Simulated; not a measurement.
All-electron atom: Ru2+ in [Ar] 3d10 4p6 4d6 5p2 (not the ground configuration).

Calculated with a radial shooting solver on a logarithmic mesh with Libxc functionals: Dirac Kohn-Sham, exchange-only B88, spin-unpolarised, spherical densities, finite nucleus; open shells fill j = l - 1/2 first; Fermi nuclear charge, rms radius 4.4809 fm.

Energy parts (Ry):
| part | energy |
|---|---|
| total | -9045.05295 |
| kinetic | 9415.60717 |
| electron-nucleus | -21778.00581 |
| Hartree | 3578.43237 |
| exchange | -261.08668 |

Orbitals (lengths in bohr, moments of r in powers of bohr):
orbital  occ.  eigenvalue (Ry)     <r^2>      <r^4>
1s1/2       2        -1614.785  0.001509  5.907e-06
2s1/2       2        -234.5817   0.02495   0.001074
2p1/2       2        -217.0138   0.01875  0.0007073
2p3/2       4        -207.3828   0.02010  0.0008009
3s1/2       2        -43.63515    0.1854    0.05300
3p1/2       2        -36.81667    0.1820    0.05374
3p3/2       4        -35.18057    0.1917    0.05946
3d3/2       4        -23.10040    0.1743    0.05785
3d5/2       6        -22.78134    0.1773    0.05974
4p1/2       2         -6.02147     1.296      2.589
4p3/2       4         -5.74887     1.362      2.859
4d3/2       4         -2.54713     2.174      8.278
4d5/2       2         -2.51216     2.211      8.565
5p1/2       2         -1.23467     9.721      141.4
5p3/2       0         -1.20019     10.16      154.1

The highest occupied level is 5p1/2 at -16.799 eV. Summed over all electrons, <r^2> = 44.03 bohr^2, which gives a Langevin (diamagnetic) susceptibility term of -34.9 x 10^-6 cm^3/mol.

The run behind this needed 0.16 s (wall time) on one thread (processor not recorded).
